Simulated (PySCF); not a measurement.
Two species compared at the same levels of theory.

First species: C₆H₈F₃P.
InChI=1S/C6H8F3P/c1-4(2)10-3-5(10)6(7,8)9/h3-4H,1-2H3

Second species: C2H14OSi5.
InChI=1S/C2H14OSi5/c1-3-2-8-6-4-5-7-8/h8H,2,4-7H2,1H3

Levels: PBE0/pcSseg-1 for HOMO energy, LUMO energy and HOMO–LUMO gap. Geometries: GFN2-xTB. Each species is one conformer at its optimised geometry, gas phase, non-relativistic unless stated. Electronic properties by PySCF.

Dipoles, sizes and rotational constants follow the conformer. The torsions of the flexible species, by atom-mapped SMILES:
- `[CH3:1][CH:2]([CH3:3])[P:4]1[CH:5]=[C:6]1[C:7]([F:8])([F:9])[F:10]`: C1–C2–P4–C5 -27°, C5–C6–C7–F8 138°

The conformers of `COC[SiH]1[SiH2][SiH2][SiH2][SiH2]1` aren't listed.

| property | column X | column Y |
| --- | --- | --- |
| HOMO energy | -7.02 eV | -7.53 eV |
| LUMO energy | -1.20 eV | -0.90 eV |
| HOMO–LUMO gap | 5.82 eV | 6.63 eV |

**Question.** Which column belongs to which species?

**Answer.** Column X is the first species and column Y the second. The first has 18 atoms and 86 electrons, the second 22 and 104.

**Question.** How does each property change from the first species to the second?

**Answer.** HOMO energy -0.51 eV; LUMO energy +0.30 eV; HOMO–LUMO gap +0.81 eV.

Of two timed runs behind this (PBE0/pcSseg-1 NMR shielding; inputs of 18 to 22 atoms), the shorter took 51 s of wall time and the longer 82 s, on one thread of Intel Xeon (where recorded). Some hosts were shared, so the times are rough.
